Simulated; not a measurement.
Reactions of CH₇FSSi₂ (`FC[SiH]([SiH3])S`).

Computed with an electronic-structure code on PBE0-D4/def2-TZVP structures; ΔE is electronic, products minus reactants. CCSD(T)/CBS is the MP2 limit (def2-TZVPP, def2-QZVPP) plus CCSD(T) − MP2 in def2-TZVPP, frozen cores. This one scheme is used for every species. Functionals use def2-TZVPP. One conformer a species, not always the lowest.

| reaction | ωB97X-V (kJ/mol) | HF/CBS(def2) (kJ/mol) |
| --- | --- | --- |
| `FC[SiH]([SiH3])S` + `BNCCN` → `BN[SiH]([SiH3])S` + `NCCCF` | -94 | -108 |
| `FC[SiH]([SiH3])S` + `N[SiH2]S` → `FC[SiH2]S` + `N[SiH2]S[SiH3]` | -63 | -72 |
| `FC[SiH]([SiH3])S` → `C[SiH2]S[SiH2]F` | -310 | -329 |
| `FC[SiH]([SiH3])S` + `F[SiH]1BO1` → `FC[SiH](F)S` + `[SiH3][SiH]1BO1` | -10 | -8 |
| `FC[SiH]([SiH3])S` + `O[SiH2][SiH3]` → `FCO[SiH2][SiH3]` + `[SiH3][SiH2]S` | 22 | 12 |
| `FC[SiH]([SiH3])S` → `CS[SiH](F)[SiH3]` | -188 | -198 |
| `FC[SiH]([SiH3])S` + H₂ → `FC[SiH2]S` + SiH₄ | -24 | -55 |
| `FC[SiH]([SiH3])S` + `CSBCl` → `FC[SiH]([SiH3])Cl` + `CSBS` | -32 | -36 |
| `FC[SiH]([SiH3])S` + NH₃ → `N[SiH]([SiH3])S` + fluoromethane | -68 | -85 |
| `FC[SiH]([SiH3])S` + `CC(C)F` → `F[SiH]([SiH3])S` + `CC(C)CF` | -187 | -196 |

Problem. Give the CCSD(T)/CBS values in the same order. (Estimate.)

Solution. The calculation gave: -99, -65, -324, -9, 29, -197, -21, -31, -70, -196 kJ/mol.

Largest T1 diagnostic: 0.017, for `[SiH3][SiH]1BO1`.

Wall times of runs on species here (2 to 14 atoms): PBE0-D4/def2-TZVPP single point (26 runs), 0.05 to 8 s each; PBE0-D4/def2-TZVP vibrational analysis (20 runs), 0.15 s to 3.9 min each. They ran on 2 to 4 threads of various AMD EPYC, Arm Neoverse and Intel Xeon processors (where recorded). Some hosts were shared, and the program was a development build.
